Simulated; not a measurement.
Reactions of `CC(=N)F`.

Gas-phase electronic energies from the program, PBE0-D4/def2-TZVP geometries. CCSD(T)/CBS adds triple-zeta CCSD(T) − MP2 to the extrapolated MP2 energy (def2 sets, frozen cores). This one scheme is used for every species. DFT in def2-TZVPP. def2 core potentials past Kr. For In, Se outer-core shells are correlated without core-valence functions, which leaves a few kJ/mol of doubt a bond. Scalar relativity is left out up to krypton. Each species was taken in one conformer, which may not be the lowest.

```tsv
reaction	ωB97X-V (eV)	MP2/CBS(def2) (eV)	CCSD/CBS(def2) (eV)	HF/CBS(def2) (eV)	CCSD(T)/CBS(def2) (eV)
`CC(=N)F` + CH₃NH₂ → `CNC(C)=N` + H–F	-0.38	-0.63	-0.48	-0.25	-0.51
`CC(=N)F` + `CB(N)N` → `CNB(C)N` + `N=CF`	0.67	0.71	0.69	0.71	0.68
`CC(=N)F` + `O[SiH3]` → `N=C(F)O[SiH3]` + CH₄	0.07	0.17	0.17	0.08	0.16
`CC(=N)F` + `[F][In]([F])[SeH]` → `C[Se][In]([F])[F]` + `N=CF`	0.40	0.32	0.37	0.45	0.35
`CC(=N)F` + `CF` → `CC(=N)CF` + H–F	-0.08	-0.31	-0.23	0.04	-0.25
```

Largest T1 diagnostic: 0.015, for `[F][In]([F])[SeH]`.

Wall-clock times of runs on species here: PBE0-D4/def2-TZVP vibrational analysis (12 runs), 1.2 s to 3.4 min each. They ran on 2 to 4 threads of various AMD EPYC, Arm Neoverse and Intel Xeon processors (where recorded). Some shared hosts; development build.
